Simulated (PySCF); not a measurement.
Electron correlation in No⁸⁷⁺ (nobelium, charge +87)

[Ne] 3s2 3p3, high-spin 4S determinant. Calculation: PySCF 2.14, in an uncontracted even-tempered set (16 s from 35 bohr⁻², ratio 2.5; 10 p from 45 bohr⁻², ratio 2.5; 4 d from 170 bohr⁻², ratio 2.7; 4 f from 250 bohr⁻², ratio 2.7); no relativity, point nucleus. Frozen: 1s2; 13 electrons correlated; the 17 highest virtual orbitals of each spin left out.

| level | correlation energy (mhartree) |
| --- | --- |
| CCSD | -539.44 |
| (T) | -0.40 |
| CCSD(T) | -539.84 |

Diagnostics: T1 = 7.9e-05, D1 = 0.0002, largest double amplitude 0.016.

Question: Is a single reference adequate?

Answer: Yes, within this model without spin-orbit coupling: T1 lies below 0.03 and no double amplitude reaches 0.07.

At this charge a non-relativistic calculation is a model, useful for the Z dependence of the correlation energy.

Spin-orbit coupling is strong in this species, so the high-spin LS determinant is a model state.
